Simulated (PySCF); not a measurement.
The multiplicity was assumed; other spin states weren't computed.

Delta-SCF ions had no search for a lower state. 

Species: As4Se6, an isolated adamantane-like cage molecule (charge 0, multiplicity 1).

Q: What dipole moment, vertical electron affinity (Delta-SCF) and HOMO–LUMO gap does ωB97X-D3(BJ)/def2-SVP // B3LYP-D3(BJ)/def2-SVP (PySCF) give?

A: 
```json
{
  "dipole_moment": "0.00 D",
  "vertical electron affinity (Delta-SCF)": "1.11 eV",
  "HOMO–LUMO gap": "8.37 eV"
}
```
